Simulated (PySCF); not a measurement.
# Working out the ionisation energy of P⁺

P⁺ [Ne] 3s2 3p2 (3P) → P²⁺ [Ne] 3s2 3p1 (2P). Computed with PySCF 2.14 in ANO-RCC-VTZP, with scalar relativity by spin-free X2C-1e. Frozen: [Ne]. Energies in hartree (1 hartree = 27.21139 eV):

| part | P⁺ (lower) | P²⁺ (upper) |
| --- | --- | --- |
| UHF | -341.169633 | -340.465347 |
| CCSD correlation | -0.082368 | -0.064674 |
| (T) | -0.002257 | -0.001006 |

Task: What does Hartree-Fock give?

Result: (-340.465347) − (-341.169633) = 0.704286 hartree = 19.165 eV.

Task: What do CCSD and CCSD(T) give?

Result: The CCSD correlation energies differ by 0.017694 hartree = 0.481 eV and the triples by 0.001251 hartree = 0.034 eV, so CCSD gives 19.646 eV and CCSD(T) 19.680 eV.

A first-order spin-orbit estimate adds -0.007 eV to CCSD(T) (valence), giving 19.673 eV against 19.769 eV (semi-empirical (NIST evaluation); NIST Atomic Spectra Database, ionization energies).

What remains against the reference includes basis incompleteness, the frozen core and higher excitations.
